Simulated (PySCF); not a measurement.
Results of a calculation; reference values are marked as such.
**GeH2NF2**

The system: GeH2NF2, a small molecule (built as: Ge site whose three back bonds go to F, F, H; end group NH); neutral, doublet. The structure, one conformer, was relaxed in the gas phase by PBE0-D3(BJ)/def2-SVP. No frequency run checks that it is a minimum.

SMILES: [NH][GeH]([F])[F]

| atom | x (Å) | y (Å) | z (Å) |
| --- | --- | --- | --- |
| Ge1 | -0.358 | -0.112 | 0.218 |
| F2 | 0.245 | 0.947 | 1.448 |
| F3 | -1.524 | 0.825 | -0.645 |
| N4 | 0.973 | -0.546 | -0.982 |
| H5 | -1.037 | -1.310 | 0.869 |
| H6 | 1.721 | 0.163 | -0.930 |

EPR values by unrestricted B3LYP, IGLO-III on F N, def2-TZVP-core on Ge, pcH-1 on H (-core: s and p functions uncontracted, three tight s functions added).

(1) Predict g and the largest hyperfine couplings. Where does the spin sit?

(2) How do the isotropic couplings move with BHandHLYP?

Answers

(1) g = 1.9984, 2.0028, 2.0090. The spin sits on N4 (103 %, bonded to 1 Ge + 1 H) by Mulliken populations.
```csv
atom,isotope,isotropic (MHz),"dipolar, principal values (MHz)"
F3,19F,41.7,"-39.1, -37.4, 76.5"
N4,14N,26.9,"-42.8, -41.4, 84.1"
H6,1H,-58.6,"-51.7, -8.8, 60.6"
F2,19F,-11.5,"-13.3, -5.3, 18.6"
Ge1,73Ge,19.9,"-1.7, 0.0, 1.6"
H5,1H,2.7,"-3.6, -2.6, 6.2"
```

(2) F3 41.7 to 45.1 MHz, N4 26.9 to 36.2 MHz, H6 -58.6 to -66.8 MHz, F2 -11.5 to -11.4 MHz.

Hyperfine couplings lack scalar relativity, which matters from Cu on.

The 2 runs behind this took 3.7 min in all, one thread each of Arm Neoverse N1 on a shared host, launched as `OMP_NUM_THREADS=1 python cluster_run.py task.json out`.
